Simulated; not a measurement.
**Nudged elastic band run: CH$_{4}$BFSi**

Input:

```yaml
crystal:
  periodic: [false, false, false]
  atoms:
    - { symbol: B, position_ang: [-0.069814, 1.654382, -0.314531] }
    - { symbol: Si, position_ang: [0.536828, -0.19639, -0.409488] }
    - { symbol: C, position_ang: [-0.270541, -1.430402, 0.55174] }
    - { symbol: F, position_ang: [-1.290906, -1.189513, 1.359633] }
    - { symbol: H, position_ang: [-0.997243, 1.900132, 0.416778] }
    - { symbol: H, position_ang: [0.44361, 2.540873, -0.950978] }
    - { symbol: H, position_ang: [1.642056, -0.783796, -1.212619] }
    - { symbol: H, position_ang: [0.006009, -2.495285, 0.559467] }
basis:
  gaussian: { orbitals: def2-SVP }
hamiltonian:
  xc: pbe0
neb:
  order_check: false
  images: 5
  f_tol: 0.05
  max_iterations: 60
  final_atoms:
    - { symbol: B, position_ang: [-0.07092275, 1.65407882, -0.31385547] }
    - { symbol: Si, position_ang: [0.5388152, -0.19593388, -0.41092087] }
    - { symbol: C, position_ang: [-0.2697467, -1.42956375, 0.55025945] }
    - { symbol: F, position_ang: [-1.28975558, -1.18611991, 1.35822338] }
    - { symbol: H, position_ang: [0.44300134, 2.54277739, -0.94695772] }
    - { symbol: H, position_ang: [-1.00047467, 1.89557246, 0.4160267] }
    - { symbol: H, position_ang: [1.64528075, -0.78553364, -1.21130617] }
    - { symbol: H, position_ang: [0.00380141, -2.49527649, 0.55853269] }
  initial_path:
    images:
      - { positions_ang: [[-0.069814, 1.654382, -0.314531], [0.536828, -0.19639, -0.409488], [-0.270541, -1.430402, 0.55174], [-1.290906, -1.189513, 1.359633], [-0.997243, 1.900132, 0.416778], [0.44361, 2.540873, -0.950978], [1.642056, -0.783796, -1.212619], [0.006009, -2.495285, 0.559467]] }
      - { positions_ang: [[-0.06222356, 1.66254126, -0.30660336], [0.5485561, -0.17273228, -0.36165775], [-0.28373797, -1.45581519, 0.51238295], [-1.3710359, -1.23606241, 1.24513641], [-0.59546631, 2.06933525, 0.47417799], [0.06472752, 2.39423237, -1.02572708], [1.70371448, -0.74849604, -1.07215427], [-0.00453536, -2.51300195, 0.53444711]] }
      - { positions_ang: [[-0.05463312, 1.67070052, -0.29867571], [0.5602842, -0.14907456, -0.3138275], [-0.29693493, -1.48122839, 0.4730259], [-1.45116581, -1.28261182, 1.13063982], [-0.19368961, 2.2385385, 0.53157798], [-0.31415496, 2.24759174, -1.10047616], [1.76537295, -0.71319609, -0.93168954], [-0.01507973, -2.5307189, 0.50942721]] }
      - { positions_ang: [[-0.04704268, 1.67885978, -0.29074807], [0.5720123, -0.12541684, -0.26599725], [-0.3101319, -1.50664158, 0.43366885], [-1.53129571, -1.32916123, 1.01614322], [0.20808708, 2.40774175, 0.58897798], [-0.69303743, 2.1009511, -1.17522523], [1.82703143, -0.67789613, -0.79122481], [-0.02562409, -2.54843586, 0.48440732]] }
      - { positions_ang: [[-0.0550027, 1.67059946, -0.29845054], [0.5609466, -0.14892252, -0.31430512], [-0.29667017, -1.48094897, 0.47253238], [-1.45078233, -1.28148079, 1.13016994], [0.28639183, 2.45275363, 0.07699941], [-0.79551651, 2.03249156, -0.64480792], [1.76644787, -0.7137753, -0.93125193], [-0.01581559, -2.53071607, 0.50911578]] }
      - { positions_ang: [[-0.06296273, 1.66233914, -0.30615301], [0.5498809, -0.1724282, -0.36261299], [-0.28320843, -1.45525636, 0.51139591], [-1.37026896, -1.23380035, 1.24419666], [0.36469659, 2.49776551, -0.43497915], [-0.89799559, 1.96403201, -0.11439061], [1.70586431, -0.74965447, -1.07127905], [-0.00600709, -2.51299628, 0.53382423]] }
      - { positions_ang: [[-0.07092275, 1.65407882, -0.31385547], [0.5388152, -0.19593388, -0.41092087], [-0.2697467, -1.42956375, 0.55025945], [-1.28975558, -1.18611991, 1.35822338], [0.44300134, 2.54277739, -0.94695772], [-1.00047467, 1.89557246, 0.4160267], [1.64528075, -0.78553364, -1.21130617], [0.00380141, -2.49527649, 0.55853269]] }
```

Launched with:

```bash
$ dft run input.yaml --threads 1 --pin off --max-ram 2048MiB --backend cpu --events-out ev --progress --plain --runs-dir out
```

Output, in part (warnings, iteration lines, the closing report on the highest movable image, with atoms numbered from 0):

```
NEB end point (image 0): max|allowed force component| = 6.498e-3 eV/Å (the criterion of neb.relax_end_points is 1.000e-2)
NEB end point (image 6): max|allowed force component| = 1.137e-2 eV/Å (the criterion of neb.relax_end_points is 1.000e-2)
NEB iter   1: max|band force component| = 1.567e1 eV/Å  barrier→ = 4.2668 eV  barrier← = 4.2668 eV  Δτ_max = 0.1966 Å  (181 SCF iters)
NEB iter   2: max|band force component| = 3.170e0 eV/Å  barrier→ = 0.9036 eV  barrier← = 0.9036 eV  Δτ_max = 0.1984 Å  (160 SCF iters)
NEB iter   3: max|band force component| = 1.124e0 eV/Å  barrier→ = 0.4577 eV  barrier← = 0.4577 eV  Δτ_max = 0.1404 Å  (172 SCF iters)
NEB iter   4: max|band force component| = 6.944e-1 eV/Å  barrier→ = 0.4556 eV  barrier← = 0.4555 eV  Δτ_max = 0.0752 Å  (150 SCF iters)
NEB iter   5: max|band force component| = 3.630e-1 eV/Å  barrier→ = 0.4556 eV  barrier← = 0.4555 eV  CI = image 3  Δτ_max = 0.0213 Å  (153 SCF iters)
NEB iter   6: max|band force component| = 1.861e-1 eV/Å  barrier→ = 0.4551 eV  barrier← = 0.4551 eV  CI = image 3  Δτ_max = 0.0214 Å  (146 SCF iters)
NEB iter   7: max|band force component| = 7.419e-2 eV/Å  barrier→ = 0.4547 eV  barrier← = 0.4547 eV  CI = image 3  Δτ_max = 0.0194 Å  (148 SCF iters)
NEB iter   8: max|band force component| = 4.986e-2 eV/Å  barrier→ = 0.4543 eV  barrier← = 0.4543 eV  CI = image 3  Δτ_max = 0.0000 Å  (289 SCF iters)
Total energy: -12355.39251424 eV, -454.0523001126 hartree
Atom 0 at    -0.049255     1.697154    -0.287717 Å, force     0.015604    -0.049864     0.000978 eV/Å
Atom 1 at     0.565790    -0.224402    -0.244994 Å, force    -0.005796     0.015066     0.002021 eV/Å
Atom 2 at    -0.352176    -1.514269     0.459088 Å, force     0.012239     0.033306    -0.031914 eV/Å
Atom 3 at    -1.553081    -1.351038     1.032002 Å, force    -0.023118    -0.018682     0.023375 eV/Å
Atom 4 at     0.224111     2.455399     0.610159 Å, force    -0.001283     0.011756     0.006173 eV/Å
Atom 5 at    -0.693676     2.121682    -1.215393 Å, force    -0.002293     0.008575    -0.006321 eV/Å
Atom 6 at     1.873214    -0.625941    -0.830252 Å, force     0.003664     0.001433    -0.001902 eV/Å
Atom 7 at    -0.014927    -2.558583     0.477110 Å, force     0.000983    -0.001590     0.007590 eV/Å
Dipole moment:     0.257564     0.196566    -0.167028 e Å
```

It converged. A vibrational analysis at the climbing image gives one clearly imaginary mode, 431i cm⁻¹: a first-order saddle point.

Final band (atoms are numbered from 1 in the order of the input):

```csv
image,path coordinate (Å),energy (eV),dihedral H6–B1–Si2–C3 (°)
0,0.00,0.00,-180
1,0.70,0.08,-146
2,1.40,0.30,-117
3,2.10,0.45,-90
4,2.80,0.30,-63
5,3.51,0.08,-33
6,4.21,0.00,0
```

The run took 120 s on 1 thread of Arm Neoverse V1, with other jobs on the host, peak memory 0.25 GiB.
